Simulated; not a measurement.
Reaction (ligand exchange at a Ga–N bond): `[CH3][GaH][NH2]` + ethylmethylamine → `CC[N](C)[GaH][CH3]` + NH₃

Program: an electronic-structure code. Geometries: PBE0-D4/def2-TZVP. ΔE: electronic, gas phase. CBS: MP2 limit from def2 TZ/QZ plus the TZ coupled-cluster correction, frozen cores. This one scheme is used for every species. Functionals use def2-TZVPP. For Ga outer-core shells are correlated without core-valence functions, which leaves a few kJ/mol of doubt a bond. Scalar relativity is left out up to krypton. Each species was taken in one conformer, which may not be the lowest.

Problem. Is it downhill or uphill in electronic energy at CCSD(T)/CBS, and by how much? (Best estimate.)

Solution. The calculation gave: Nearly level: ΔE = -0.6 kcal/mol.

Problem. What do these levels give: revPBE, r2SCAN, LC-ωPBE, CCSD/def2-TZVPP, HF/def2-QZVPP, MP2/CBS(def2)? (An estimate is asked.)

Solution. The calculation gave: revPBE 2.3, r2SCAN 0.8, LC-ωPBE 2.5, CCSD/def2-TZVPP 0.0, HF/def2-QZVPP 5.3, MP2/CBS(def2) -1.2 kcal/mol.

Largest T1 diagnostic among the species: 0.013.

In def2-TZVPP, CCSD(T) changes the Hartree–Fock value by −6.2 kcal/mol (the triples alone add −1.1 kcal/mol) and MP2 changes it by −6.8 kcal/mol. From BLYP to BHLYP (50 % exact exchange), in def2-TZVPP and without D4, ΔE moves by +0.8 kcal/mol.

Wall-clock times of runs on species here (4 to 18 atoms): PBE0-D4/def2-TZVPP single point (4 runs), 0.46 to 13 s each on 2 to 4 threads, plus one NVIDIA H100 GPU for one of the runs; PBE0-D4/def2-TZVP vibrational analysis (3 runs), 7.5 s to 2.1 min each on 2 to 4 threads. The processor was AMD EPYC 7R13 (where recorded). Some hosts and some GPUs were shared, and the program was a development build.
